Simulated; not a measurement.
Problem. Isoelectronic series with 22 electrons, all held in the configuration [Ar] 3d2 4s2, which need not be the ground one along the series. Calculated with a radial shooting solver on a logarithmic mesh with Libxc functionals: Dirac Kohn-Sham, PBE, spin-unpolarised, spherical densities, point nucleus; open shells fill j = l - 1/2 first. Total energies (hartree) and orbital eigenvalues (eV):

ion,E (hartree),3d3/2,4s1/2,3p3/2
Ti,-853.57505,-4.2736,-4.4641,-38.6164
Zn8+,-1766.97516,-213.2289,-126.6976,-286.9902
Sr16+,-3034.42080,-628.4682,-367.4256,-739.7907
Pd24+,-4667.72395,-1241.824,-724.5699,-1390.595
Xe32+,-6683.91845,-2053.736,-1201.548,-2240.427
Sm40+,-9105.9003,-3066.343,-1803.936,-3291.769
Yb48+,-11964.1416,-4282.774,-2539.486,-4548.020
Pt56+,-15299.4897,-5706.971,-3418.682,-6013.363
Rn64+,-19167.7842,-7343.626,-4455.785,-7692.718
Pu72+,-23647.8890,-9198.128,-5670.642,-9591.683
No80+,-28856.8143,-11276.45,-7092.033,-11716.41
Og96+,-42358.0565,-16129.03,-10764.90,-16667.85

Estimate the row of Ds88+.

Solution. E (hartree) -34981.5397; 3d3/2 -13584.85; 4s1/2 -8764.519; 3p3/2 -14073.26.

Time and hardware: 13 timed runs behind this took 0.07 to 0.09 s of wall time each (median 0.07 s), on one thread (processor not recorded).
